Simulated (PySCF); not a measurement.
# NQR parameters of SnH2Me(OAc), C₃H₈O₂Sn

Bonds: Sn1-C4 2.143 Å, Sn1-O8 2.083 Å, O8-C9 1.309 Å, C9-C10 1.501 Å, C9-O11 1.221 Å. Sn1 carries H2, H3; C4 carries H5, H6, H7; C10 carries H12, H13, H14.

Calculated values (PySCF 2.14 with density-fitted X2C routines): field gradients with picture change, PBE0/pcSseg-1 (x2c-TZVPall-2c with s functions decontracted on Sn), two-component X2C with spin–orbit coupling (screened-nuclear two-electron part), isolated molecule, finite nuclei, structure from PBE0-D3(BJ)/def2-SVP.

Quadrupole moments (barn): 17O -0.02558.

Q: Give Vzz, the asymmetry η and eQq/h.

A: 
```csv
nucleus,atoms,Vzz (au),η,eQq/h (MHz)
17O,O8,1.201,0.07,-7.22
17O,O11,-1.406,0.05,8.45
```

Q: What do the heavy atoms' gradients become without picture change?

A: 
| atoms | with picture change | without |
| --- | --- | --- |
| Sn1 | 3.801 | 4.163 |

Vzz in au. Without picture change the untransformed operator acts on decoupled orbitals, whose amplitude near the nucleus is too large.

The PySCF run behind this (14 atoms in its input) took 2.4 min (wall time) on one thread of Arm Neoverse V2, with a peak memory of 1.5 GiB. The host was shared with other jobs.
